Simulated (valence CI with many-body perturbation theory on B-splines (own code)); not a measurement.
# E1 transitions of Ds⁷⁹⁺

Computed by configuration interaction combined with many-body perturbation theory (CI+MBPT): three valence electrons over a frozen Dirac-Fock core [Ar] 3d10, radial functions for each j: 11 s, 11 p, 9 d, 7 f, 5 g, 2 h, 1 i, with the one-electron correlation potential Σ1, the two-electron term Σ2, the three-electron term Σ3, Breit, model QED; selected CI, second order for the rest (own B-spline code, finite nucleus).

No measured spectrum was set against this ion. As an estimate, large intervals hold to a few tenths of a per cent, small ones and those within an open d or f shell to about a per cent.

Lines 201 to 250 of 280 in falling wavelength, among levels below 2610.1 eV, chosen from the strongest by gf and those to the six lowest levels. Wavelengths and rates use the calculated energies. Electric multipoles are in the length gauge, E1 and E2 with the static RPA response of the core. Weak lines are less certain than strong ones. Lines between different terms over intervals too small for the method are left out, as are lines whose strength nearly cancels. The highest levels of a list are the least certain.

Levels are named by their leading jj configuration (3d3/2^4 stands for four electrons in 3d with j = 3/2), which in mixed levels can hold well under half, so a name can repeat and another be missing. Letters in brackets count levels of one name in rising energy.

| λ vac (Å) | Upper | Lower | A (s⁻¹) | S (a.u.) with core polarisation | S without |
| --- | --- | --- | --- | --- | --- |
| 10.76 | (4s 4p3/2 4d3/2) J=5/2 [a] | (4s 4p1/2 4p3/2) J=5/2 | 1.95e+13 | 7.21e-02 | 7.55e-02 |
| 10.71 | (4s 4p3/2 4d3/2) J=3/2 [b] | (4s 4p1/2 4p3/2) J=1/2 | 1.59e+13 | 3.87e-02 | 4.05e-02 |
| 10.70 | (4s 4p3/2 4d3/2) J=7/2 | (4s 4p1/2 4p3/2) J=5/2 | 2.45e+13 | 1.18e-01 | 1.24e-01 |
| 10.69 | (4s 4d3/2^2) J=1/2 | (4s 4p1/2 4d3/2) J=3/2 [b] | 3.56e+13 | 4.29e-02 | 4.49e-02 |
| 10.68 | (4s 4p3/2 4d3/2) J=3/2 [b] | (4s 4p1/2 4p3/2) J=3/2 [b] | 1.79e+13 | 4.30e-02 | 4.50e-02 |
| 10.68 | (4p1/2 4p3/2 4d3/2) J=3/2 [b] | (4p1/2^2 4p3/2) J=3/2 | 3.74e+13 | 8.98e-02 | 9.40e-02 |
| 10.67 | (4p1/2 4p3/2 4d3/2) J=5/2 [b] | (4p1/2^2 4p3/2) J=3/2 | 2.24e+13 | 8.04e-02 | 8.43e-02 |
| 10.66 | (4s 4p1/2 4d3/2) J=1/2 | (4s 4p1/2^2) J=1/2 | 3.35e+13 | 4.00e-02 | 4.19e-02 |
| 10.65 | (4s 4d3/2^2) J=3/2 | (4s 4p1/2 4d3/2) J=5/2 | 2.04e+12 | 4.88e-03 | 5.11e-03 |
| 10.65 | (4p1/2 4p3/2 4d3/2) J=1/2 [b] | (4p1/2^2 4p3/2) J=3/2 | 2.86e+13 | 3.41e-02 | 3.57e-02 |
| 10.64 | (4s 4d3/2^2) J=1/2 | (4s 4p1/2 4d3/2) J=1/2 | 2.28e+13 | 2.71e-02 | 2.84e-02 |
| 10.63 | (4s 4p3/2 4d3/2) J=3/2 [a] | (4s 4p1/2 4p3/2) J=3/2 [a] | 2.20e+13 | 5.21e-02 | 5.45e-02 |
| 10.63 | (4s^2 4d3/2) J=3/2 | (4s^2 4p1/2) J=1/2 | 3.68e+13 | 8.71e-02 | 9.11e-02 |
| 10.62 | (4s 4p3/2 4d3/2) J=1/2 [a] | (4s 4p1/2 4p3/2) J=3/2 [a] | 2.30e+13 | 2.72e-02 | 2.85e-02 |
| 10.62 | (4s 4p3/2 4d3/2) J=1/2 [b] | (4s 4p1/2 4p3/2) J=1/2 | 2.79e+13 | 3.30e-02 | 3.46e-02 |
| 10.62 | (4s 4p3/2 4d3/2) J=5/2 [b] | (4s 4p1/2 4p3/2) J=3/2 [b] | 1.98e+13 | 7.01e-02 | 7.35e-02 |
| 10.62 | (4s 4p3/2 4d3/2) J=5/2 [a] | (4s 4p1/2 4p3/2) J=3/2 [a] | 1.15e+13 | 4.07e-02 | 4.26e-02 |
| 10.61 | (4s 4p1/2 4d3/2) J=3/2 [b] | (4s 4p1/2^2) J=1/2 | 4.17e+13 | 9.83e-02 | 1.03e-01 |
| 10.59 | (4s 4p3/2 4d3/2) J=1/2 [b] | (4s 4p1/2 4p3/2) J=3/2 [b] | 2.02e+12 | 2.38e-03 | 2.49e-03 |
| 10.54 | (4s 4d3/2^2) J=5/2 | (4s 4p1/2 4d3/2) J=5/2 | 2.63e+13 | 9.13e-02 | 9.56e-02 |
| 10.51 | (4s 4d3/2^2) J=3/2 | (4s 4p1/2 4d3/2) J=3/2 [a] | 2.62e+13 | 6.00e-02 | 6.29e-02 |
| 10.51 | (4s 4p3/2 4d3/2) J=3/2 [b] | (4s 4p1/2 4p3/2) J=5/2 | 9.48e+10 | 2.17e-04 | 2.28e-04 |
| 10.45 | (4s 4p3/2 4d3/2) J=5/2 [b] | (4s 4p1/2 4p3/2) J=5/2 | 1.21e+12 | 4.09e-03 | 4.28e-03 |
| 10.41 | (4s 4d3/2^2) J=5/2 | (4s 4p1/2 4d3/2) J=3/2 [a] | 1.13e+12 | 3.79e-03 | 3.96e-03 |
| 10.37 | (4s 4p3/2 4d3/2) J=3/2 [b] | (4s 4p1/2 4p3/2) J=3/2 [a] | 3.28e+11 | 7.22e-04 | 7.56e-04 |
| 10.31 | (4s 4p3/2 4d3/2) J=5/2 [b] | (4s 4p1/2 4p3/2) J=3/2 [a] | 9.31e+09 | 3.03e-05 | 3.21e-05 |
| 10.29 | (4s 4p3/2 4d3/2) J=1/2 [b] | (4s 4p1/2 4p3/2) J=3/2 [a] | 2.02e+09 | 2.17e-06 | 2.25e-06 |
| 9.610 | (4s 4p3/2 4d5/2) J=5/2 [a] | (4s 4p1/2 4p3/2) J=3/2 [b] | 8.54e+10 | 2.24e-04 | 2.34e-04 |
| 9.528 | (4s 4p3/2 4d5/2) J=3/2 [a] | (4s 4p1/2 4p3/2) J=3/2 [b] | 1.62e+11 | 2.77e-04 | 2.90e-04 |
| 9.469 | (4s 4p3/2 4d5/2) J=5/2 [a] | (4s 4p1/2 4p3/2) J=5/2 | 1.94e+11 | 4.89e-04 | 5.10e-04 |
| 9.409 | (4s 4p3/2 4d5/2) J=7/2 [a] | (4s 4p1/2 4p3/2) J=5/2 | 4.09e+11 | 1.35e-03 | 1.41e-03 |
| 9.392 | (4s 4p3/2 4d5/2) J=1/2 | (4s 4p1/2 4p3/2) J=3/2 [b] | 3.47e+11 | 2.84e-04 | 2.96e-04 |
| 9.390 | (4s 4p3/2 4d5/2) J=3/2 [a] | (4s 4p1/2 4p3/2) J=5/2 | 4.60e+09 | 7.52e-06 | 7.94e-06 |
| 9.374 | (4s 4p1/2 4d5/2) J=3/2 | (4s 4p1/2^2) J=1/2 | 7.95e+11 | 1.29e-03 | 1.35e-03 |
| 9.356 | (4s 4p3/2 4d5/2) J=5/2 [a] | (4s 4p1/2 4p3/2) J=3/2 [a] | 6.91e+08 | 1.68e-06 | 1.75e-06 |
| 9.346 | (4s 4p3/2 4d5/2) J=3/2 [b] | (4s 4p1/2 4p3/2) J=3/2 [b] | 3.85e+08 | 6.21e-07 | 6.63e-07 |
| 9.315 | (4s 4p3/2 4d5/2) J=7/2 [b] | (4s 4p1/2 4p3/2) J=5/2 | 8.84e+10 | 2.82e-04 | 2.95e-04 |
| 9.310 | (4s 4p3/2 4d5/2) J=5/2 [b] | (4s 4p1/2 4p3/2) J=3/2 [b] | 1.61e+11 | 3.86e-04 | 4.03e-04 |
| 9.278 | (4s 4p3/2 4d5/2) J=3/2 [a] | (4s 4p1/2 4p3/2) J=3/2 [a] | 1.11e+11 | 1.74e-04 | 1.82e-04 |
| 9.213 | (4s 4p3/2 4d5/2) J=3/2 [b] | (4s 4p1/2 4p3/2) J=5/2 | 1.15e+11 | 1.78e-04 | 1.85e-04 |
| 9.178 | (4s 4p3/2 4d5/2) J=5/2 [b] | (4s 4p1/2 4p3/2) J=5/2 | 9.14e+10 | 2.09e-04 | 2.19e-04 |
| 9.150 | (4s 4p3/2 4d5/2) J=1/2 | (4s 4p1/2 4p3/2) J=3/2 [a] | 4.21e+09 | 3.18e-06 | 3.37e-06 |
| 9.106 | (4s 4p3/2 4d5/2) J=3/2 [b] | (4s 4p1/2 4p3/2) J=3/2 [a] | 1.44e+10 | 2.14e-05 | 2.24e-05 |
| 9.071 | (4s 4p3/2 4d5/2) J=5/2 [b] | (4s 4p1/2 4p3/2) J=3/2 [a] | 6.86e+10 | 1.52e-04 | 1.59e-04 |
| 8.025 | (4p1/2 4p3/2 4d3/2) J=5/2 [a] | (4s^2 4p3/2) J=3/2 | 6.05e+08 | 9.26e-07 | 9.75e-07 |
| 8.002 | (4p1/2 4p3/2 4d3/2) J=3/2 [a] | (4s^2 4p3/2) J=3/2 | 5.96e+08 | 6.03e-07 | 6.37e-07 |
| 7.999 | (4p1/2 4p3/2 4d3/2) J=1/2 [a] | (4s^2 4p3/2) J=3/2 | 3.91e+07 | 1.98e-08 | 2.09e-08 |
| 7.926 | (4p1/2^2 4d3/2) J=3/2 | (4s^2 4p1/2) J=1/2 | 1.24e+10 | 1.22e-05 | 1.29e-05 |
| 7.850 | (4p1/2 4p3/2 4d3/2) J=3/2 [b] | (4s^2 4p3/2) J=3/2 | 1.47e+10 | 1.41e-05 | 1.49e-05 |
| 7.843 | (4p1/2 4p3/2 4d3/2) J=5/2 [b] | (4s^2 4p3/2) J=3/2 | 2.04e+10 | 2.92e-05 | 3.09e-05 |

The calculation behind this needed 2 min of wall time on one thread of Arm Neoverse V1. The host was shared with other jobs.
